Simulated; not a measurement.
Reactions of CH5GeNO2 (`O=C[NH][GeH2][OH]`).

Isolated molecules relaxed with PBE0-D4/def2-TZVP; ΔE leaves out vibrations. CCSD(T)/CBS adds triple-zeta CCSD(T) − MP2 to the extrapolated MP2 energy (def2 sets, frozen cores). This one scheme is used for every species, atoms too. For atomizations the MP2-based limit and the directly extrapolated one differ by several kJ/mol either way, and by 10 to 25 for some Ge, Se and Sn compounds, so smaller differences from it don't rank the levels. Functionals use def2-TZVPP. Open shells (•) are unrestricted, without spin–orbit coupling. Spin–orbit coupling would lower the free atoms: a little for C, O; clearly for Ge. For Ge outer-core shells are correlated without core-valence functions, so the limit isn't a true one: a few kJ/mol of doubt a bond, and 10 to 20 or more in all where bonds break to atoms. Scalar relativity is left out up to krypton. Each species was taken in one conformer, which may not be the lowest.

| reaction | CCSD(T)/CBS(def2) (kJ/mol) |
| --- | --- |
| `O=C[NH][GeH2][OH]` + H₂O → `[OH][GeH2][OH]` + `NC=O` | -11 |
| `O=C[NH][GeH2][OH]` → `N[C](=O)[GeH2][OH]` | 38 |
| `O=C[NH][GeH2][OH]` → C• + Ge• + 5 H• + N• + 2 O• | 3686 |
| `O=C[NH][GeH2][OH]` + `C[SiH](O)O[SiH3]` → `C[SiH](O)[O][GeH2][OH]` + `O=CN[SiH3]` | 12 |
| `O=C[NH][GeH2][OH]` + `O[SiH3]` → `[OH][GeH2][O][SiH3]` + `NC=O` | -34 |
| `O=C[NH][GeH2][OH]` + `[SiH3][SiH2][SiH3]` → `[OH][GeH2][SiH2][SiH3]` + `O=CN[SiH3]` | ? |
| `O=C[NH][GeH2][OH]` + `COCO` → `COCOC=O` + `[NH2][GeH2][OH]` | ? |
| `O=C[NH][GeH2][OH]` → `NC=O` + `[OH][GeH]` | 125 |

Task: Fill in the missing values. (Best estimate.)

Result: the program gave: `O=C[NH][GeH2][OH]` + `[SiH3][SiH2][SiH3]` → `[OH][GeH2][SiH2][SiH3]` + `O=CN[SiH3]`: -36.1 kJ/mol; `O=C[NH][GeH2][OH]` + `COCO` → `COCOC=O` + `[NH2][GeH2][OH]`: +21.3 kJ/mol.

Largest T1 diagnostic: 0.016, for `NC=O`.

Wall times of runs on species here (3 to 14 atoms): PBE0-D4/def2-TZVPP single point (16 runs), 0.2 to 4.3 s each on 2 to 4 threads, plus one NVIDIA H100 GPU for one of the runs; PBE0-D4/def2-TZVP vibrational analysis (13 runs), 0.8 s to 3.4 min each on 2 to 4 threads. They ran on various AMD EPYC, Arm Neoverse and Intel Xeon processors (where recorded). Some hosts and some GPUs were shared, and the program was a development build.
